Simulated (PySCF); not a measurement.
PySCF input file for C₃H₈FNSi, SMILES C=C(F)C[SiH2]N, B3LYP/def2-TZVP. The structure is a stationary point at B3LYP-D3(BJ)/def2-SVP. This is a generated structure with no PubChem entry under its InChIKey; it may be hypothetical. One conformer was computed; it need not be the lowest.

```python
import numpy as np
from pyscf import gto, scf, dft, lo
from pyscf.data import radii
from pyscf.prop.polarizability import rks as pol

mol = gto.M(
    atom='''
    C     2.44815205    0.16988097    0.73610397
    C     1.31179462    0.34705471    0.06352329
    F     0.70917534    1.56629799    0.10792243
    C     0.52585485   -0.63146570   -0.73599909
    Si   -1.20544896   -0.96837861   -0.01735898
    N    -2.12247751    0.49180638   -0.18337417
    H     2.95265746   -0.79587453    0.71547758
    H     2.88512570    0.98715247    1.31181118
    H     1.07671207   -1.58155742   -0.80632684
    H     0.38053810   -0.24404678   -1.76007793
    H    -1.00557250   -1.48260877    1.37732383
    H    -1.87502328   -2.04595179   -0.80297743
    H    -1.66703105    1.35858296    0.09046322
    H    -3.11116555    0.50945809    0.04788027
    ''',
    basis='def2-TZVP',
    charge=0,
    spin=0,
    max_memory=1600,
    verbose=4,
)
mf = dft.RKS(mol, xc='b3lyp').density_fit(auxbasis='def2-universal-jkfit')
mf.grids.level = 3
mf.conv_tol = 1e-10
mf.max_cycle = 100
mf.kernel()
mf.analyze()

# [left out here: the lines that compute and print the populations, bond orders and multipoles]
```

Output:

```
PySCF version 2.14.0

[INPUT] verbose = 4
[INPUT] num. atoms = 14
[INPUT] num. electrons = 56
[INPUT] charge = 0
[INPUT] spin (= nelec alpha-beta = 2S) = 0
[INPUT] symmetry False subgroup None
[INPUT] Mole.unit = angstrom
[INPUT] Symbol           X                Y                Z      unit          X                Y                Z       unit  Magmom
[INPUT]  1 C      2.448152050000   0.169880970000   0.736103970000 AA    4.626336885793   0.321028507075   1.391034902505 Bohr   0.0
[INPUT]  2 C      1.311794620000   0.347054710000   0.063523290000 AA    2.478932563478   0.655838352140   0.120041620631 Bohr   0.0
[INPUT]  3 F      0.709175340000   1.566297990000   0.107922430000 AA    1.340147166895   2.959874230557   0.203943835398 Bohr   0.0
[INPUT]  4 C      0.525854850000  -0.631465700000  -0.735999090000 AA    0.993721647774  -1.193297230057  -1.390836708029 Bohr   0.0
[INPUT]  5 Si    -1.205448960000  -0.968378610000  -0.017358980000 AA   -2.277968391542  -1.829970357787  -0.032803718002 Bohr   0.0
[INPUT]  6 N     -2.122477510000   0.491806380000  -0.183374170000 AA   -4.010901199449   0.929379364514  -0.346526959619 Bohr   0.0
[INPUT]  7 H      2.952657460000  -0.795874530000   0.715477580000 AA    5.579713939054  -1.503984891217   1.352056674467 Bohr   0.0
[INPUT]  8 H      2.885125700000   0.987152470000   1.311811180000 AA    5.452097407944   1.865447811488   2.478963857343 Bohr   0.0
[INPUT]  9 H      1.076712070000  -1.581557420000  -0.806326840000 AA    2.034690927314  -2.988710374074  -1.523736894486 Bohr   0.0
[INPUT] 10 H      0.380538100000  -0.244046780000  -1.760077930000 AA    0.719112788962  -0.461181575782  -3.326065245591 Bohr   0.0
[INPUT] 11 H     -1.005572500000  -1.482608770000   1.377323830000 AA   -1.900256623394  -2.801724525178   2.602764823537 Bohr   0.0
[INPUT] 12 H     -1.875023280000  -2.045951790000  -0.802977430000 AA   -3.543280476384  -3.866288547164  -1.517407426907 Bohr   0.0
[INPUT] 13 H     -1.667031050000   1.358582960000   0.090463220000 AA   -3.150232125646   2.567349711901   0.170950710146 Bohr   0.0
[INPUT] 14 H     -3.111165550000   0.509458090000   0.047880270000 AA   -5.879250817682   0.962736262044   0.090480597070 Bohr   0.0

nuclear repulsion = 298.700869819535
number of shells = 100
number of NR pGTOs = 357
number of NR cGTOs = 240
basis = def2-TZVP
ecp = {}


[settings echo left out]
init E= -563.734674381142
  HOMO = -0.28465762543787  LUMO = -0.0536914037901312  gap/eV = 6.28491
cycle= 1 E= -563.278211758628  delta_E= 0.456  |g|= 0.723  |ddm|= 2.78
  HOMO = -0.172891185266444  LUMO = 0.0194173042555267  gap/eV = 5.23298
cycle= 2 E= -563.16881936745  delta_E= 0.109  |g|= 1.04  |ddm|= 1.32
  HOMO = -0.244797913824297  LUMO = 0.00496769172744037  gap/eV = 6.79647
cycle= 3 E= -563.377517199665  delta_E= -0.209  |g|= 0.111  |ddm|= 0.867
  HOMO = -0.258264490826008  LUMO = -0.00461778238153957  gap/eV = 6.90208
cycle= 4 E= -563.380058545421  delta_E= -0.00254  |g|= 0.044  |ddm|= 0.112
  HOMO = -0.254786297524326  LUMO = -0.00122087565257061  gap/eV = 6.89987
cycle= 5 E= -563.380518002471  delta_E= -0.000459  |g|= 0.0122  |ddm|= 0.0403
  HOMO = -0.254304769464143  LUMO = -0.0010329215478985  gap/eV = 6.89188
cycle= 6 E= -563.380547291486  delta_E= -2.93e-05  |g|= 0.00536  |ddm|= 0.0129
  HOMO = -0.254563484889989  LUMO = -0.0010968431334424  gap/eV = 6.89718
cycle= 7 E= -563.380554154907  delta_E= -6.86e-06  |g|= 0.000828  |ddm|= 0.00405
  HOMO = -0.254610545130934  LUMO = -0.00113676097300914  gap/eV = 6.89737
cycle= 8 E= -563.380554272216  delta_E= -1.17e-07  |g|= 0.000325  |ddm|= 0.000797
  HOMO = -0.254599845584183  LUMO = -0.00112754066529495  gap/eV = 6.89733
cycle= 9 E= -563.380554289028  delta_E= -1.68e-08  |g|= 9.67e-05  |ddm|= 0.000297
  HOMO = -0.254594300258641  LUMO = -0.00112286565387961  gap/eV = 6.89731
cycle= 10 E= -563.380554290725  delta_E= -1.7e-09  |g|= 2.8e-05  |ddm|= 8.48e-05
  HOMO = -0.254597425661918  LUMO = -0.00112502194336983  gap/eV = 6.89734
cycle= 11 E= -563.380554290891  delta_E= -1.66e-10  |g|= 7.42e-06  |ddm|= 2.35e-05
  HOMO = -0.254596876427498  LUMO = -0.00112470673912052  gap/eV = 6.89733
cycle= 12 E= -563.380554290901  delta_E= -1.03e-11  |g|= 3.26e-06  |ddm|= 7.89e-06
  HOMO = -0.254597129437979  LUMO = -0.00112471429613903  gap/eV = 6.89734
Extra cycle  E= -563.380554290898  delta_E= 2.96e-12  |g|= 5.14e-06  |ddm|= 5.17e-06
converged SCF energy = -563.380554290898
**** SCF Summaries ****
Total Energy =                        -563.380554290898203
Nuclear Repulsion Energy =             298.700869819535114
One-electron Energy =                -1368.102169817459981
Two-electron Energy =                  506.020745707026720
Two-electron Coulomb Energy =          563.665911068135870
DFT Exchange-Correlation Energy =      -57.645165361109164
HOMO-LUMO gap [eV] =                     6.897335733846299
**** MO energy ****
MO #1   energy= -66.1155530155553  occ= 2
MO #2   energy= -24.6936490242891  occ= 2
[...]
pop of  2 F 4f-3          0.00005
pop of  2 F 4f-2          0.00002
pop of  2 F 4f-1          0.00006
pop of  2 F 4f+0          0.00002
pop of  2 F 4f+1          0.00002
pop of  2 F 4f+2          0.00001
pop of  2 F 4f+3          0.00012
pop of  3 C 1s            1.99988
pop of  3 C 2s            1.05395
pop of  3 C 3s            0.00188
pop of  3 C 4s            0.00257
pop of  3 C 5s            0.00023
pop of  3 C 2px           1.18700
pop of  3 C 2py           1.08236
pop of  3 C 2pz           1.11290
pop of  3 C 3px           0.00225
pop of  3 C 3py           0.00351
pop of  3 C 3pz           0.00226
pop of  3 C 4px           0.00097
pop of  3 C 4py           0.00063
pop of  3 C 4pz           0.00052
pop of  3 C 3dxy          0.00104
pop of  3 C 3dyz          0.00125
pop of  3 C 3dz^2         0.00098
pop of  3 C 3dxz          0.00101
pop of  3 C 3dx2-y2       0.00123
pop of  3 C 4dxy          0.00049
pop of  3 C 4dyz          0.00022
pop of  3 C 4dz^2         0.00034
pop of  3 C 4dxz          0.00023
pop of  3 C 4dx2-y2       0.00046
pop of  3 C 4f-3          0.00012
pop of  3 C 4f-2          0.00033
pop of  3 C 4f-1          0.00069
pop of  3 C 4f+0          0.00046
pop of  3 C 4f+1          0.00008
pop of  3 C 4f+2          0.00016
pop of  3 C 4f+3          0.00068
pop of  4 Si 1s           1.99999
pop of  4 Si 2s           1.99964
pop of  4 Si 3s           1.01152
pop of  4 Si 4s           0.00356
pop of  4 Si 5s           0.00029
pop of  4 Si 2px          1.99985
pop of  4 Si 2py          1.99985
pop of  4 Si 2pz          1.99985
pop of  4 Si 3px          0.63654
pop of  4 Si 3py          0.65128
pop of  4 Si 3pz          0.82726
pop of  4 Si 4px          0.00729
pop of  4 Si 4py          0.00821
pop of  4 Si 4pz          0.00996
pop of  4 Si 5px          0.00125
pop of  4 Si 5py          0.00123
pop of  4 Si 5pz          0.00072
pop of  4 Si 6px          0.00014
pop of  4 Si 6py          0.00015
pop of  4 Si 6pz          0.00008
pop of  4 Si 3dxy         0.00620
pop of  4 Si 3dyz         0.01584
pop of  4 Si 3dz^2        0.00679
pop of  4 Si 3dxz         0.00762
pop of  4 Si 3dx2-y2      0.00470
pop of  4 Si 4dxy         0.00276
pop of  4 Si 4dyz         0.00158
pop of  4 Si 4dz^2        0.00210
pop of  4 Si 4dxz         0.00102
pop of  4 Si 4dx2-y2      0.00170
pop of  4 Si 4f-3         0.00007
pop of  4 Si 4f-2         0.00035
pop of  4 Si 4f-1         0.00083
pop of  4 Si 4f+0         0.00066
pop of  4 Si 4f+1         0.00020
pop of  4 Si 4f+2         0.00020
pop of  4 Si 4f+3         0.00069
pop of  5 N 1s            1.99991
pop of  5 N 2s            1.34036
pop of  5 N 3s            0.00229
pop of  5 N 4s            0.00186
pop of  5 N 5s            0.00012
pop of  5 N 2px           1.25679
pop of  5 N 2py           1.31917
pop of  5 N 2pz           1.77399
pop of  5 N 3px           0.00144
pop of  5 N 3py           0.00181
pop of  5 N 3pz           0.02716
pop of  5 N 4px           0.00059
pop of  5 N 4py           0.00076
pop of  5 N 4pz           0.00132
pop of  5 N 3dxy          0.00112
pop of  5 N 3dyz          0.00118
pop of  5 N 3dz^2         0.00271
pop of  5 N 3dxz          0.00129
pop of  5 N 3dx2-y2       0.00067
pop of  5 N 4dxy          0.00016
pop of  5 N 4dyz          0.00008
pop of  5 N 4dz^2         0.00028
pop of  5 N 4dxz          0.00007
pop of  5 N 4dx2-y2       0.00025
pop of  5 N 4f-3          0.00002
pop of  5 N 4f-2          0.00004
pop of  5 N 4f-1          0.00028
pop of  5 N 4f+0          0.00052
pop of  5 N 4f+1          0.00029
pop of  5 N 4f+2          0.00005
pop of  5 N 4f+3          0.00087
pop of  6 H 1s            0.86147
pop of  6 H 2s            0.00475
pop of  6 H 3s            0.00262
pop of  6 H 2px           0.00032
pop of  6 H 2py           0.00063
pop of  6 H 2pz           0.00020
pop of  7 H 1s            0.85877
pop of  7 H 2s            0.00564
pop of  7 H 3s            0.00278
pop of  7 H 2px           0.00023
pop of  7 H 2py           0.00047
pop of  7 H 2pz           0.00037
pop of  8 H 1s            0.86088
pop of  8 H 2s            0.00377
pop of  8 H 3s            0.00243
pop of  8 H 2px           0.00022
pop of  8 H 2py           0.00053
pop of  8 H 2pz           0.00005
pop of  9 H 1s            0.85824
pop of  9 H 2s            0.00476
pop of  9 H 3s            0.00268
pop of  9 H 2px           0.00010
pop of  9 H 2py           0.00011
pop of  9 H 2pz           0.00060
pop of  10 H 1s           1.13713
pop of  10 H 2s           0.00344
pop of  10 H 3s           0.00199
pop of  10 H 2px          0.00014
pop of  10 H 2py          0.00047
pop of  10 H 2pz          0.00407
pop of  11 H 1s           1.11508
pop of  11 H 2s           0.00286
pop of  11 H 3s           0.00088
pop of  11 H 2px          0.00103
pop of  11 H 2py          0.00203
pop of  11 H 2pz          0.00116
pop of  12 H 1s           0.74818
pop of  12 H 2s           0.00515
pop of  12 H 3s           0.00397
pop of  12 H 2px          0.00026
pop of  12 H 2py          0.00061
pop of  12 H 2pz          0.00156
pop of  13 H 1s           0.75585
pop of  13 H 2s           0.00501
pop of  13 H 3s           0.00385
pop of  13 H 2px          0.00061
pop of  13 H 2py          0.00019
pop of  13 H 2pz          0.00157
 [note: PySCF takes these on meta-Lowdin orbitals]
 ** Mulliken atomic charges  **
charge of    0C =     -0.33718
charge of    1C =      0.30887
charge of    2F =     -0.29191
charge of    3C =     -0.46068
charge of    4Si =      0.78806
charge of    5N =     -0.73746
charge of    6H =      0.13001
charge of    7H =      0.13174
charge of    8H =      0.13212
charge of    9H =      0.13350
charge of   10H =     -0.14724
charge of   11H =     -0.12303
charge of   12H =      0.24028
charge of   13H =      0.23292
Dipole moment(X, Y, Z, Debye): -0.23425, -0.56067,  0.13053
Mulliken charges [-0.3325  0.2477 -0.2313 -0.2942  0.4404 -0.6151  0.1208  0.1252  0.1123
  0.1195 -0.0812 -0.0692  0.2374  0.2203] spin [0. 0. 0. 0. 0. 0. 0. 0. 0. 0. 0. 0. 0. 0.]
lowdin charges [-0.2187 -0.3381  0.1595 -0.3376  0.2207 -0.2782  0.1316  0.13    0.1551
  0.1563 -0.0509 -0.0422  0.1582  0.1545] spin [0. 0. 0. 0. 0. 0. 0. 0. 0. 0. 0. 0. 0. 0.]
meta_lowdin charges [-0.3372  0.3089 -0.2919 -0.4607  0.7881 -0.7375  0.13    0.1317  0.1321
  0.1335 -0.1472 -0.123   0.2403  0.2329] spin [0. 0. 0. 0. 0. 0. 0. 0. 0. 0. 0. 0. 0. 0.]
IAO charges [-0.3926  0.3151 -0.297  -0.5682  0.9571 -0.8614  0.1582  0.1617  0.1608
  0.1634 -0.1808 -0.1532  0.2713  0.2656] spin [0. 0. 0. 0. 0. 0. 0. 0. 0. 0. 0. 0. 0. 0.]
bond order C1-C2: Mayer 1.862, Wiberg (Lowdin) 2.089
bond order C1-F3: Mayer 0.020, Wiberg (Lowdin) 0.175
bond order C2-F3: Mayer 0.980, Wiberg (Lowdin) 1.639
bond order C1-C4: Mayer 0.021, Wiberg (Lowdin) 0.217
bond order C2-C4: Mayer 1.016, Wiberg (Lowdin) 1.266
bond order F3-C4: Mayer -0.018, Wiberg (Lowdin) 0.110
bond order C2-Si5: Mayer 0.032, Wiberg (Lowdin) 0.165
bond order C4-Si5: Mayer 0.922, Wiberg (Lowdin) 1.068
bond order Si5-N6: Mayer 1.141, Wiberg (Lowdin) 1.540
bond order C1-H7: Mayer 0.950, Wiberg (Lowdin) 0.881
bond order C2-H7: Mayer 0.013, Wiberg (Lowdin) 0.124
bond order C1-H8: Mayer 0.961, Wiberg (Lowdin) 0.885
bond order C2-H8: Mayer 0.004, Wiberg (Lowdin) 0.125
bond order C4-H9: Mayer 0.936, Wiberg (Lowdin) 0.830
bond order C4-H10: Mayer 0.920, Wiberg (Lowdin) 0.824
bond order Si5-H11: Mayer 0.924, Wiberg (Lowdin) 0.924
bond order Si5-H12: Mayer 0.940, Wiberg (Lowdin) 0.923
bond order Si5-H13: Mayer 0.022, Wiberg (Lowdin) 0.101
bond order N6-H13: Mayer 0.911, Wiberg (Lowdin) 0.946
bond order N6-H14: Mayer 0.923, Wiberg (Lowdin) 0.959
dipole / D [-0.2342 -0.5607  0.1305] traceless quadrupole (Buckingham) / D A [[ 5.4259 -4.5617 -1.6758]
 [-4.5617 -1.6933  2.6398]
 [-1.6758  2.6398 -3.7327]]
ESP charges [-0.7396  0.4839 -0.1947 -0.607   0.6916 -0.9783  0.2541  0.2507  0.1773
  0.2008 -0.1606 -0.1271  0.3709  0.3779]
Isotropic polarizability 71.2329322767
Polarizability anisotropy 22.9273013848
```

The calculation finished and met its thresholds.

Cost: about 2.4 core-minutes (a rough figure).
